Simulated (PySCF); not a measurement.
CH₅AlF₂S, neutral, multiplicity 1. Atoms are numbered in the order given.

```xyz
10

Al     0.1710    -0.6713     0.0000
F      1.0789    -0.5187    -1.4053
F      1.0789    -0.5187     1.4053
C     -1.4990    -1.6546     0.0000
H     -2.1045    -1.4214     0.8917
H     -2.1045    -1.4214    -0.8917
H     -1.3229    -2.7439     0.0000
S     -0.4961     1.8413     0.0000
H      0.4096     2.0587    -0.9839
H      0.4096     2.0587     0.9839
```

Geometry optimised at B3LYP-D3(BJ)/def2-SVP. The structure was generated by enumeration; whether it is a known compound was not checked.

The numbers are results of PBE/def2-TZVP run with PySCF, not measurements.

ESP charges are fitted to the potential on shells at 1.4 to 2.0 van der Waals radii. Atomic charges (e):

| atom | Mulliken | ESP fit | Löwdin | meta-Löwdin | IAO |
|---|---|---|---|---|---|
| Al1 | 0.63 | 1.11 | -0.38 | 1.09 | 1.24 |
| F2 | -0.34 | -0.49 | -0.03 | [?] | -0.58 |
| F3 | -0.34 | -0.49 | -0.03 | [?] | -0.58 |
| C4 | -0.59 | -0.84 | -0.50 | [?] | -0.84 |
| H5 | 0.13 | 0.17 | 0.14 | 0.13 | 0.16 |
| H6 | 0.13 | 0.17 | 0.14 | 0.13 | 0.16 |
| H7 | 0.14 | 0.18 | 0.14 | 0.14 | 0.16 |
| S8 | -0.21 | -0.17 | 0.33 | -0.04 | -0.03 |
| H9 | 0.22 | 0.19 | 0.09 | [?] | 0.15 |
| H10 | 0.22 | 0.19 | 0.09 | [?] | 0.15 |

**Question.** Some entries are withheld; supply them. (The exact figures need the calculation; the answer reports its results.)

**Answer.** 
- F2, meta-Löwdin: -0.54
- F3, meta-Löwdin: -0.54
- C4, meta-Löwdin: -0.68
- H9, meta-Löwdin: 0.15
- H10, meta-Löwdin: 0.15
